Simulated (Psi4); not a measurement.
ClSe, charge +1, singlet, at a GFN2-xTB geometry. The cation is valence-isoelectronic with O2 and has a triplet ground state; all runs here are for the closed-shell singlet, an excited state with one of the two π* orbitals doubly occupied. Base run: B3LYP/aug-cc-pVTZ in Psi4.

Here is a job for Psi4.
```
memory 2 GB

molecule mol {
1 1
Se   -0.000000   -0.000000   -0.679313
Cl    0.000000    0.000000    1.358625
}

set {
  basis aug-cc-pvtz
  reference rks
}

energy('b3lyp')
print_variables()
```

The base run was repeated with changes; each row names its change, and settings that it needs were set with it.

```
change                                                   ΔE vs base (mEh)  basis functions  orbitals kept  SCF cycles
-------------------------------------------------------  ----------------  ---------------  -------------  ----------
base                                                                0.000              109            109           9
s_tolerance = 1e-5 (with s_orthogonalization canonical)             0.000              109            109           9
s_tolerance = 1e-6 (with s_orthogonalization canonical)             0.000              109            109           9
s_orthogonalization = partialcholesky                               0.000              109            109           9
puream = off                                                       -2.634              128            128           9
s_tolerance = 1e-2 (with s_orthogonalization canonical)            51.100              109            106           9
s_tolerance = 1e-3 (with s_orthogonalization canonical)             0.246              109            108           9
s_orthogonalization = symmetric                                     0.000              109            109           9
s_tolerance = 1e-4 (with s_orthogonalization canonical)             0.000              109            109           9
```
